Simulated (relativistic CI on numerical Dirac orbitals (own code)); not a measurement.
Radial Dirac CI calculation of Cf II.

Command:

```sh
python run_levels.py task.json out
```

Input:

```
atom Cf  Z=98  charge=1  electrons=97
nucleus A=251  rms_radius_fm=5.8435
hamiltonian dirac-coulomb  breit=on  qed=off  c_scale=1
orbitals kli  potential=per-configuration
slater_scale 1
correlation none
mixing on
grid step=0.0125 r_max=161.8
scf mixing=0.4 start=green max_iterations=150 tolerance=2e-08 node_fill=0.5
configurations
  [Rn] 5f10 7s
  [Rn] 5f9 7s2
  [Rn] 5f11
end
```

Output:

```
SCF 1: [Rn] 5f10 7s
 iter      energy (Ha)   residual   last orbital (Ha)
    1    -33021.542480   2.69e+00     -0.68512
    2    -33056.255271   1.04e+00     -0.45396
    3    -33058.416991   5.22e-01     -0.47736
    4    -33058.860637   1.11e-01     -0.51131
    5    -33058.881071   6.89e-02     -0.49175
    6    -33058.869012   4.06e-02     -0.49191
    7    -33058.901880   1.65e-02     -0.49799
    8    -33058.889413   1.98e-02     -0.50118
    9    -33058.889946   1.84e-02     -0.50307
   10    -33058.894672   1.01e-02     -0.50933
   11    -33058.894630   9.56e-03     -0.51029
   12    -33058.894270   2.66e-04     -0.52700
   13    -33058.894322   1.08e-04     -0.52727
   14    -33058.894345   8.33e-05     -0.52729
   15    -33058.894386   4.78e-05     -0.52727
   16    -33058.894415   1.22e-05     -0.52727
   17    -33058.894421   7.64e-07     -0.52727
   18    -33058.894421   1.91e-07     -0.52727
   19    -33058.894421   6.74e-08     -0.52727
   20    -33058.894421   5.14e-09     -0.52727
SCF 2: [Rn] 5f9 7s2
 iter      energy (Ha)   residual   last orbital (Ha)
    1    -33024.424798   2.58e+00     -0.68512
    2    -33056.254533   1.07e+00     -0.47373
    3    -33058.398709   4.81e-01     -0.45370
    4    -33058.873395   8.87e-02     -0.45003
    5    -33058.728360   9.82e-02     -0.43694
    6    -33058.829538   2.37e-02     -0.44096
    7    -33058.857744   7.60e-03     -0.44362
    8    -33058.852759   2.02e-03     -0.44316
    9    -33058.851422   3.64e-04     -0.44299
   10    -33058.851116   5.69e-06     -0.44295
   11    -33058.851118   9.80e-07     -0.44296
   12    -33058.851118   5.90e-07     -0.44296
   13    -33058.851117   9.29e-09     -0.44296
SCF 3: [Rn] 5f11
 iter      energy (Ha)   residual   last orbital (Ha)
    1    -33018.155184   2.80e+00     -2.15423
    2    -33055.942585   1.02e+00     -1.13117
    3    -33058.361620   5.36e-01     -1.12656
    4    -33058.558300   1.11e-01     -1.02272
    5    -33058.815411   7.97e-02     -1.04511
    6    -33058.723463   3.80e-02     -1.01912
    7    -33058.772323   8.21e-03     -1.03129
    8    -33058.768622   4.65e-03     -1.03018
    9    -33058.764082   3.34e-04     -1.02868
   10    -33058.764319   1.12e-04     -1.02872
   11    -33058.764421   5.35e-07     -1.02876
   12    -33058.764421   6.67e-07     -1.02876
   13    -33058.764421   1.57e-08     -1.02876
orbital energies (Ha): 5d3/2 -5.2094  5d5/2 -4.7660  6s -2.4401  6p1/2 -1.6494  6p3/2 -1.1860  5f5/2 -0.5625  5f7/2 -0.5072  7s -0.5273
configuration averages (Ha): Dirac-Coulomb, Breit, QED
  5f10 7s                     -33058.894421   47.344424    0.000000
  5f9 7s2                     -33058.851117   47.348196    0.000000
  5f11                        -33058.764421   47.341511    0.000000
levels: no., configuration, term, J, E (cm-1), weight
   1 5f10 7s                6I   17/2             0.0  0.78
   2 5f9 7s2                6H*  15/2           768.6  0.71
   3 5f10 7s                4I   15/2          2067.3  0.57
   4 5f9 7s2                4F*  9/2           9241.5  0.40
   5 5f9 7s2                6F*  11/2          9294.5  0.40
   6 5f9 7s2                6H*  13/2          9557.9  0.83
   7 5f10 7s                6I   15/2         10799.1  0.70
   8 5f10 7s                6I   13/2         11734.8  0.54
   9 5f10 7s                4G   11/2         12266.5  0.40
  10 5f10 7s                2G   9/2          13483.8  0.26
  11 5f9 7s2                6H*  11/2         14108.9  0.42
  12 5f10 7s                4I   13/2         14674.2  0.43
  13 5f10 7s                6I   11/2         15033.9  0.38
  14 5f10 7s                4P   5/2          15102.3  0.26
lowest total energy -33011.778099 Ha
end: converged
```

Against the reference input this run has: QED terms off, node fill of the KLI weights 0.5. The reference run ends at -32977.998196 Ha with Breit and QED terms.

With so few configurations and no correlation, terms lie too far apart (by 10 to 50 % or more near neutrality), their order can be wrong, and levels of other configurations are missing. Terms and fine structure of an open d or f shell near neutrality can be off by tens of per cent either way. Levels that differ in their count of f electrons can be misplaced by tens of thousands of cm⁻¹.
